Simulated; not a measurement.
Isomers of C₂H₅AlS, relaxed with PBE0-D4/def2-TZVP; electronic energies, one conformer each and not always the lowest. Functionals use def2-TZVPP; CBS adds triple-zeta CCSD(T) − MP2 to the MP2 limit of def2-TZVPP and def2-QZVPP.

Q: Order them by energy at frozen-core CCSD(T)/CBS, lowest first. (Best estimate.)
A. `[CH3][Al]1[CH2][S]1`
B. `[CH2]1C[S][AlH]1`
C. `[CH2]1[AlH][CH2]S1`
D. `C=[C]([AlH2])S`

A: B (0.0 kJ/mol), A (20.5 kJ/mol), C (107.5 kJ/mol), D (158.4 kJ/mol).

Q: How do HF/CBS(def2), B2PLYP, r2SCAN-D4, PBE-D4 place them (kJ/mol, against `[CH2]1C[S][AlH]1`)? (An estimate is asked.)

A: Computed: 
```tsv
isomer	HF/CBS(def2)	B2PLYP	r2SCAN-D4	PBE-D4
`[CH2]1[AlH][CH2]S1`	110.7	106.9	107.2	103.9
`[CH3][Al]1[CH2][S]1`	26.3	16.8	14.6	18.2
`C=[C]([AlH2])S`	136.7	152.1	163.0	161.6
```

Wall-clock times of runs on species here: PBE0-D4/def2-TZVP vibrational analysis (4 runs), 1.9 to 3.3 min each. They ran on 2 threads of various AMD EPYC and Arm Neoverse processors. Shared hosts; development build.
